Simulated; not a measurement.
The numbers below are computed, except where a source is named.
Species: Th. Configuration: [Rn] 6d1 7s2 7p1 (not the ground configuration). Code: a radial shooting solver on a logarithmic mesh with Libxc functionals. Model: scalar-relativistic Kohn-Sham, r2SCAN, spin-polarised, spherical densities, finite nucleus; open shells are filled with parallel spins first (spin-orbit coupling, left out, can overturn this in heavy ions); meta-GGA in the generalised Kohn-Sham scheme; Fermi nuclear charge, rms radius 5.7848 fm.

Normalised radial functions P(r) = r R(r), r in bohr:

```
   r/bohr * 7s up (the largest magnitude, 0.582, reaches the edge; | marks zero)
 0.001266                             |*
 0.001757                             |*
 0.002439                             | *
 0.003386                             | *
   0.0047                             | *
 0.006524                             | *
 0.009057                             | *
  0.01257                             |*
  0.01745                             *
  0.02423                           * |
  0.03363                          *  |
  0.04669                          *  |
  0.06481                             *
  0.08998                             |  *
   0.1249                             |   *
   0.1734                            *|
   0.2407                       *     |
   0.3341                          *  |
   0.4638                             |      *
   0.6388                             |      *
   0.8867                        *    |
    1.231               *             |
    1.709                         *   |
    2.372                             |               *
    3.293                             |                          *
    4.571                             |                      *
    6.346                             |          *
    8.809                             |  *
    12.23                             *
    16.98                             *
```

7s up: eigenvalue -6.066 eV, 6 radial nodes at r = 0.0160, 0.0654, 0.168, 0.369, 0.792, 1.82 bohr, <r> = 3.98 bohr, 90 % of the charge inside 5.76 bohr.

Timing: the run behind this needed 0.28 s on one thread (processor not recorded).
